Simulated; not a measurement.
An input meant for `CCCCCCCCCCCC` (charge 0, singlet; with a point charge).

```yaml
crystal:
  periodic: [false, false, false]
  atoms:
    - {symbol: C, position_ang: [-4.870283, -0.673175, 1.339885]}
    - {symbol: C, position_ang: [-4.987755, -0.528047, -0.178819]}
    - {symbol: C, position_ang: [-4.432664, 0.792504, -0.736824]}
    - {symbol: C, position_ang: [-2.947873, 1.064657, -0.451557]}
    - {symbol: C, position_ang: [-1.989396, 0.011919, -1.021505]}
    - {symbol: C, position_ang: [-0.500312, 0.361337, -0.891029]}
    - {symbol: C, position_ang: [0.015952, 0.429297, 0.551738]}
    - {symbol: C, position_ang: [1.505533, 0.775811, 0.683126]}
    - {symbol: C, position_ang: [2.468935, -0.278596, 0.127420]}
    - {symbol: C, position_ang: [3.945109, 0.066789, 0.340644]}
    - {symbol: C, position_ang: [4.915747, -0.981157, -0.212687]}
    - {symbol: C, position_ang: [6.387139, -0.630757, 0.010770]}
    - {symbol: H, position_ang: [-5.350205, -1.607232, 1.695997]}
    - {symbol: H, position_ang: [-3.812690, -0.700982, 1.674763]}
    - {symbol: H, position_ang: [-5.359307, 0.174170, 1.865915]}
    - {symbol: H, position_ang: [-6.056445, -0.609982, -0.473588]}
    - {symbol: H, position_ang: [-4.481200, -1.386222, -0.673062]}
    - {symbol: H, position_ang: [-5.034033, 1.634966, -0.327638]}
    - {symbol: H, position_ang: [-4.596783, 0.810979, -1.837492]}
    - {symbol: H, position_ang: [-2.793127, 1.163607, 0.644972]}
    - {symbol: H, position_ang: [-2.681554, 2.057999, -0.876929]}
    - {symbol: H, position_ang: [-2.171916, -0.970237, -0.530189]}
    - {symbol: H, position_ang: [-2.230409, -0.143223, -2.096993]}
    - {symbol: H, position_ang: [-0.306178, 1.337869, -1.392007]}
    - {symbol: H, position_ang: [0.089943, -0.389752, -1.458805]}
    - {symbol: H, position_ang: [-0.180024, -0.546184, 1.054132]}
    - {symbol: H, position_ang: [-0.573014, 1.182031, 1.118448]}
    - {symbol: H, position_ang: [1.743064, 0.942346, 1.757292]}
    - {symbol: H, position_ang: [1.700808, 1.750808, 0.180504]}
    - {symbol: H, position_ang: [2.287299, -0.426503, -0.960312]}
    - {symbol: H, position_ang: [2.248439, -1.261780, 0.603238]}
    - {symbol: H, position_ang: [4.137305, 0.207297, 1.429163]}
    - {symbol: H, position_ang: [4.163683, 1.053788, -0.127823]}
    - {symbol: H, position_ang: [4.723716, -1.116407, -1.300853]}
    - {symbol: H, position_ang: [4.690537, -1.966924, 0.252902]}
    - {symbol: H, position_ang: [7.063583, -1.407237, -0.400446]}
    - {symbol: H, position_ang: [6.617387, -0.526360, 1.092004]}
    - {symbol: H, position_ang: [6.650970, 0.332583, -0.474336]}
basis:
  gaussian: {orbitals: def2-SVP, point_charges: [{charge: 1.00, position_ang: [9.637, 0.792, -0.942]}]}
total_charge: 1
magnetization: {spin_polarized: true, initial_magnetization: 2}
hamiltonian: {xc: {name: rPW86-PBE}}
scf: {omitted_lower_state_checks: [starts]}
output: {forces: true}
```

```sh
$ dft run in.yaml --threads 4 --pin off --events-out ev --progress --plain --max-ram 6963MiB
```

Output, abridged:

```
Error: a molecule whose nuclei and cores have a total charge of 98 cannot have a net charge of 1 together with 2 unpaired electrons
```

In this input the number of unpaired electrons doesn't fit the electron count. The program refused the input.

Time and hardware: the calculation behind this (38 atoms in its input) lasted 0.05 s of wall time on 4 threads of Arm Neoverse V1. The host was shared, so the time is rough. The program was a development build.
